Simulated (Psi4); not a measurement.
Cl$_{2}$CrO$_{2}$, singlet, at a GFN2-xTB geometry (such geometries of metal compounds can be far from the true shape).

The Psi4 input:
```
memory 2 GB

molecule mol {
0 1
  Cr    0.361620   -0.063061    0.116552
  O     1.440452   -0.592340   -0.864084
  O     0.790453    0.203307    1.583117
  Cl   -0.386161    1.668254   -0.644959
  Cl   -1.174200   -1.396152    0.142046
}

set basis sto-3g
set reference rks

energy('b3lyp')
print_variables()
```

Predict the nuclear repulsion energy from B3LYP/STO-3G (Psi4).

501.7588 Eh

Estimate the dipole moment that B3LYP/STO-3G returns for this input.

1.24 D

What is the computed number of basis functions (B3LYP/STO-3G)?

46

Estimate the total energy that B3LYP/STO-3G returns for this input.

-2092.510749 Ha
